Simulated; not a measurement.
Results of a calculation; reference values are marked as such.
Ts, configuration [Rn] 5f14 6d10 7s2 7p5 (a chosen configuration; the ground configuration is not known). Level of theory: scalar-relativistic Kohn-Sham, r2SCAN, spin-unpolarised, spherical densities, finite nucleus; meta-GGA in the generalised Kohn-Sham scheme; Fermi nuclear charge, rms radius 6.13 fm (estimated from 0.836 A^(1/3) + 0.57 fm) (a radial shooting solver on a logarithmic mesh with Libxc functionals).

Unscreened Slater integrals over Kohn-Sham orbitals (cm^-1).

integral    value
F0(7p,7p)   69862
F2(7p,7p)   37651
F0(7p,7s)   81285
G1(7p,7s)   38293
F0(7p,6d)   86042
F2(7p,6d)   28847
G1(7p,6d)   11289
G3(7p,6d)  9404.2
F0(7p,6p)   88562
F2(7p,6p)   21558
G0(7p,6p)  3196.1
G2(7p,6p)  4492.6
F0(7s,7s)  105070
F0(7s,6d)  118880
G2(7s,6d)   38545
F0(7s,6p)  126070
G1(7s,6p)   16273
F0(6d,6d)  146530
F2(6d,6d)   78911
F4(6d,6d)   53613
F0(6d,6p)  163840
F2(6d,6p)   83399
G1(6d,6p)   95844
G3(6d,6p)   60931
F0(6p,6p)  191930
F2(6p,6p)  105380

Derived for the open shells (J is the average intra-shell exchange parameter used in DFT+U). 7p: J = F2/5 = 7530 cm^-1.

The run behind this took 4.6 s of wall time on one thread (processor not recorded).
